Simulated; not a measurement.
Reaction (substitution at a C–Si bond): `O[SiH2]C[SiH2]Cl` + H₂Te → `O[SiH2]C[TeH]` + `[SiH3]Cl`

Calculated with an electronic-structure code (gas phase, PBE0-D4/def2-TZVP geometries, no zero-point term in ΔE). CCSD(T)/CBS is the MP2 limit (def2-TZVPP, def2-QZVPP) plus CCSD(T) − MP2 in def2-TZVPP, frozen cores. This one scheme is used for every species. def2 core potentials past Kr. For Te outer-core shells are correlated without core-valence functions, which leaves a few kJ/mol of doubt a bond. One conformer a species, not always the lowest.

| species | SCS-MP2/def2-QZVPP energy (Eh) |
| --- | --- |
| `O[SiH2]C[SiH2]Cl` | -1155.34802 |
| H₂Te | -268.72855 |
| `O[SiH2]C[TeH]` | -673.43248 |
| `[SiH3]Cl` | -750.63139 |

**Question.** Work out ΔE.

**Answer.** ΔE = (-673.43248) + (-750.63139) − (-1155.34802) − (-268.72855) = 0.01270 Eh = +33.3 kJ/mol. CCSD(T)/CBS gives +35.2 kJ/mol.

Largest T1 diagnostic among the species: 0.011.

From PBE to PBE0 (25 % exact exchange), in def2-TZVPP and without D4, ΔE moves by +3.7 kJ/mol. In def2-TZVPP, CCSD(T) changes the Hartree–Fock value by −6.6 kJ/mol (the triples alone add −2.4 kJ/mol) and MP2 changes it by −10.2 kJ/mol.

Wall times of runs on species here (3 to 12 atoms): PBE0-D4/def2-TZVPP single point (4 runs), 0.25 to 5.5 s each; CCSD(T)/def2-TZVPP single point (4 runs), 0.75 s to 4.1 min each. They ran on 2 to 4 threads of Arm Neoverse V2 (where recorded). Some hosts were shared with other jobs. The program was a development build.
